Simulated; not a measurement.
Species: Zr23+. Configuration: [He] 2s2 2p4 3s2 3p5 4f2 (not the ground configuration). Calculated with a radial shooting solver on a logarithmic mesh with Libxc functionals: Dirac Kohn-Sham, PBE, spin-unpolarised, spherical densities, point nucleus; open shells fill j = l - 1/2 first.

Normalised radial functions P(r) = r R(r) (large component), r in bohr:

```
   r/bohr * 2p3/2, o 3s1/2, + 3p3/2 (the largest magnitude, 2.62, reaches the edge; | marks zero, & curves that meet)
 0.002272                             & o
 0.002888                             & o
 0.003642                             &  o
  0.00463                             &  o
 0.005886                             +*  o
 0.007423                             +*   o
 0.009437                             |&   o
   0.0119                             |+*   o
  0.01513                             | +*   o
  0.01923                             | +  * o
  0.02426                             |  +  o*
  0.03083                             |    &    *
  0.03889                             |  o   +     *
  0.04943                            o|       +        *
  0.06284                        o    |         +          *
  0.07925                    o        |          +             *
   0.1007                  o          |         +                *
   0.1281                   o         |      +                  *
   0.1615                        o    |+                     *
   0.2053                       +     |  o             *
    0.259               +             |         * o
   0.3292           +                 |    *            o
   0.4185            +                | *               o
   0.5278                 +           *            o
   0.6709                       +     *      o
   0.8529                           + * o
    1.076                            +&
    1.367                             &
    1.724                             &
    2.192                             &
```

2p3/2: eigenvalue -3375.7 eV, 0 radial nodes, <r> = 0.138 bohr, 90 % of the charge inside 0.224 bohr. 3s1/2: eigenvalue -1277.9 eV, 2 radial nodes at r = 0.0470, 0.190 bohr, <r> = 0.395 bohr, 90 % of the charge inside 0.574 bohr. 3p3/2: eigenvalue -1191.8 eV, 1 radial node at r = 0.169 bohr, <r> = 0.385 bohr, 90 % of the charge inside 0.571 bohr.

Timing: the calculation behind this took 0.08 s on one thread (processor not recorded).
